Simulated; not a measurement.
## A basis-limit estimate, worked out

An elementary step of C2H9AlFN, closed shell (C₂H₆AlF ([CH3][Al]([CH3])[F]) + NH₃ → CH₅AlFN ([CH3][Al]([NH2])[F]) + CH₄; bonds formed: C2–H5; dative contacts that become bonds: Al1–N6; bonds broken: Al1–C2, H5–N6). “Start” is the structure reached by relaxing down from the saddle towards the reactants; PBE0-D4/def2-TZVP structures. The saddle:

| atom | x (Å) | y (Å) | z (Å) |
| --- | --- | --- | --- |
| Al1 | -0.2593 | 0.6603 | 0.0623 |
| C2 | 1.5130 | -0.4723 | 0.5162 |
| C3 | -0.7032 | 0.4885 | -1.8205 |
| F4 | -0.0543 | 2.1576 | 0.7617 |
| H5 | 0.2371 | -0.7071 | 1.1087 |
| N6 | -1.0787 | -0.5059 | 1.3140 |
| H7 | 2.0172 | -0.7161 | 1.4553 |
| H8 | 2.0412 | 0.4239 | 0.1571 |
| H9 | 1.7033 | -1.2731 | -0.2007 |
| H10 | -1.6409 | 1.0024 | -2.0543 |
| H11 | -0.8192 | -0.5571 | -2.1215 |
| H12 | 0.0691 | 0.9266 | -2.4595 |
| H13 | -1.7010 | -1.2548 | 1.0443 |
| H14 | -1.3242 | -0.1728 | 2.2367 |

Computed with an electronic-structure code (basis: def2-TZVPP and def2-QZVPP); correlated methods freeze the cores.

Energies in eV:

| quantity | saddle | start |
| --- | --- | --- |
| Hartree–Fock, triple zeta (X = 3) | -12978.59700 | -12980.56029 |
| Hartree–Fock, quadruple zeta (X = 4) | -12979.12263 | -12981.07583 |
| MP2 correlation, X = 3 | -25.83174 | -25.31111 |
| MP2 correlation, X = 4 | -27.74494 | -27.21893 |
| CCSD(T) correlation, X = 3 | -27.87926 | -27.43175 |

**Question.** Work out the barrier at the basis limit: extrapolate Hartree–Fock as E(X) = E∞ + A exp(−7.88 √X) and the MP2 correlation as E(X) = E∞ + B X^−2.97 (the exponents that Neese and Valeev fitted for def2-TZVPP and QZVPP), then add CCSD(T) − MP2 in triple zeta.

**Answer.** Each step is linear, so take the differences first (saddle − start): Hartree–Fock 1.96329 (X = 3) and 1.95320 (X = 4); MP2 correlation -0.52063 and -0.52601; CCSD(T) correlation -0.44751.
Two points give E∞ = E(4) + w [E(4) − E(3)], with w = 1/(exp(7.88 (2 − √3)) − 1) = 0.1377 for Hartree–Fock and w = 1/((4/3)^2.97 − 1) = 0.7407 for the correlation.
Hartree–Fock: 1.95320 + 0.1377 × (-0.01009) = 1.9518 eV.
MP2 correlation: -0.52601 + 0.7407 × (-0.00538) = -0.5300 eV.
CCSD(T) − MP2: -0.44751 − (-0.52063) = 0.0731 eV.
Sum: 1.9518 + (-0.5300) + 0.0731 = 1.4949 eV, or 34.47 kcal/mol. Plain CCSD(T) in triple zeta gives 1.5158 eV, so the larger basis shifts the result by -0.0209 eV.

T1 diagnostic: at most 0.011.

The step is the kind of exchange with an N–H group that builds nitride films in atomic layer and chemical vapour deposition.

Labels in which every atom is bracketed show which atoms are joined, not bond orders.

For scale, one of the runs: CCSD(T)/def2-TZVPP, 292 basis functions, launched by `dft run in.yaml --threads 8 --pin off --events-out ev --progress --plain --max-ram 19148MiB`. Time: 2.5 min of wall clock on 8 CPU threads of an Arm Neoverse V1; the host was shared. Peak host memory: 9.5 GiB.
